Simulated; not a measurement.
Tuning the range parameter of LC-ωPBE so that −HOMO meets the ionisation energy; basis def2-SVP. System: Co(C5H4SeMe)(CO)2 (C₈H₇CoO₂Se). Charge 0, multiplicity 1. Geometry: PBE-D4/def2-SVP. The ionised state is a doublet.

Geometry of the singlet:

```xyz
19

Co   -1.1123    0.6047    0.9292
C     0.1777   -0.1571   -0.4889
Se   -0.1280   -0.1808   -2.3834
C     1.6047   -0.9849   -2.8580
C    -0.1640   -1.2171    0.4302
C     0.2313   -0.7789    1.7247
C     0.8795    0.5213    1.6041
C     0.8623    0.8996    0.2402
H     1.6182   -1.0660   -3.9622
H     1.6995   -1.9935   -2.4135
H     2.4365   -0.3359   -2.5257
H    -0.6623   -2.1559    0.1654
H     0.0852   -1.3268    2.6638
H     1.2901    1.1050    2.4365
H     1.2542    1.8219   -0.2029
C    -2.0331    0.9981    2.3379
O    -2.6446    1.2593    3.2937
C    -2.2979    1.2721   -0.1350
O    -3.0971    1.7149   -0.8560
```

The restricted singlet is unstable towards broken spin symmetry in Hartree–Fock (as tested in another run); at LC-ωPBE (ω = 0.10 bohr⁻¹)/def2-SVP, LC-ωPBE (ω = 0.15 bohr⁻¹)/def2-SVP, LC-ωPBE (ω = 0.20 bohr⁻¹)/def2-SVP, LC-ωPBE (ω = 0.30 bohr⁻¹)/def2-SVP this wasn't settled.

| ω (1/bohr) | HOMO (eV) | LUMO (eV) | vertical IE (eV) | HOMO + IE (eV) |
| --- | --- | --- | --- | --- |
| 0.1 | -6.43 | -1.07 | 7.45 | 1.02 |
| 0.15 | -7.00 | -0.51 | 7.56 | 0.55 |
| 0.2 | -7.46 | -0.05 | 7.64 | 0.17 |
| 0.3 | -8.12 | 0.65 | 7.67 | -0.45 |

Question: Where does the tuning condition hold?

Answer: Near ω = 0.23 bohr⁻¹, by linear interpolation.

Run times: 8 timed runs behind this (inputs of 19 atoms) took 3.7 to 11 s of wall time each (median 6.3 s), on one NVIDIA H100 GPU, with 2 threads of AMD EPYC 7R13. Launch command: `dft run in.yaml --threads 2 --pin off --events-out ev --progress --plain --max-ram 22528MiB --backend cuda --devices 0, --max-vram 18GiB`. The hosts and some GPUs were shared, so the times are rough. The program was a development build.
